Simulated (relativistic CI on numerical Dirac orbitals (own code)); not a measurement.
**Level scheme of Ac LXXVIII**

Method of calculation: Dirac-Coulomb-Breit CI, KLI orbitals optimised for each configuration, model QED, unscaled Slater integrals (own radial code, finite nucleus).

CI space (outside the closed core [Ne]): 3s², 3s3p, 3p², 3s3d, 3d², 3p3d, 3p4s, 3d4s, 3s4s, 3s4p, 3s4d, 3s4f, 3s5s, 3s5p, 4s², 3s5d. Levels of other configurations are missing.

```tsv
No.	Configuration	Term	J	E (eV)	%	Lifetime (s)
1	3s²	¹S	0	0.00	99	
2	3s3p	³P°	0	190.60	100	
3	3s3p	³P°	1	211.65	70	3.19e-11
4	3p²	³P	0	452.32	68	5.04e-12
5	3s3p	³P°	2	1094.36	100	2.92e-10
6	3s3p	¹P°	1	1141.83	70	6.75e-14
7	3p²	¹D	2	1330.92	49	5.26e-13
8	3p²	³P	1	1337.17	100	9.29e-14
9	3s3d	³D	1	1364.22	100	1.15e-13
10	3s3d	³D	2	1387.05	56	5.89e-14
11	3s3d	³D	3	1558.70	100	1.57e-12
12	3p3d	³F°	2	1568.20	75	1.29e-11
13	3s3d	¹D	2	1580.15	66	8.71e-13
14	3p3d	³D°	1	1614.94	51	8.93e-14
15	3p3d	³P°	2	1788.32	48	1.41e-12
16	3p3d	³F°	3	1793.11	48	1.84e-12
17	3p²	³P	2	2249.20	65	4.65e-14
18	3p²	¹S	0	2274.39	67	4.70e-14
19	3p3d	³D°	2	2490.36	52	5.30e-14
20	3p3d	³F°	3	2502.80	51	5.63e-14
21	3p3d	³P°	0	2503.22	100	5.15e-14
22	3p3d	³P°	1	2503.53	57	5.21e-14
23	3p3d	³F°	4	2670.18	100	9.96e-14
24	3p3d	³P°	2	2684.77	44	8.84e-14
25	3p3d	³D°	3	2707.30	66	8.82e-14
26	3p3d	¹P°	1	2723.94	63	8.20e-14
27	3d²	³F	2	2746.61	71	6.13e-14
28	3d²	³P	0	2781.65	66	5.70e-14
29	3d²	³F	3	2935.66	100	1.16e-13
30	3d²	³P	2	2950.64	50	1.09e-13
31	3d²	¹G	4	2954.18	75	1.24e-13
32	3d²	³P	1	2958.28	100	1.06e-13
33	3d²	³F	4	3135.77	75	8.78e-13
34	3d²	¹D	2	3149.52	47	7.43e-13
35	3d²	¹S	0	3184.87	66	5.54e-13
36	3s4s	³S	1	5074.18	100	5.72e-15
37	3s4s	¹S	0	5094.61	100	5.90e-15
38	3s4p	³P°	0	5172.86	100	2.13e-14
39	3s4p	³P°	1	5174.61	67	6.69e-15
40	3p4s	³P°	0	5299.26	100	7.69e-15
41	3p4s	³P°	1	5300.05	67	6.55e-15
42	3s4p	³P°	2	5540.45	100	3.59e-14
43	3s4p	¹P°	1	5546.46	67	8.53e-15
44	3s4d	³D	1	5638.24	100	4.07e-15
45	3s4d	³D	2	5639.32	62	4.09e-15
```

Energies count from the lowest computed level; ° marks odd parity; lifetimes are radiative, by E1, M1, E2, M2 decay to levels of this space only; some are left blank where a channel outside the calculation adds to the decay or the decay crosses a small, uncertain gap.

The mean weight of the leading LS term, summed over parents, in these 45 levels is 75 %, and that of the leading jj configuration (from the same eigenvectors) 99 %, so jj coupling describes them better and the LS labels are nominal.

At this charge energies of transitions that change n are usually good to better than 1 %, and those within a shell (Δn = 0) to a few per cent.

LS names give the leading component of a level, which can be under half, so a name can repeat, a term be missing and a line seem to break the LS rules.

Run time: the run behind this needed 1.1 s on one thread (processor not recorded).
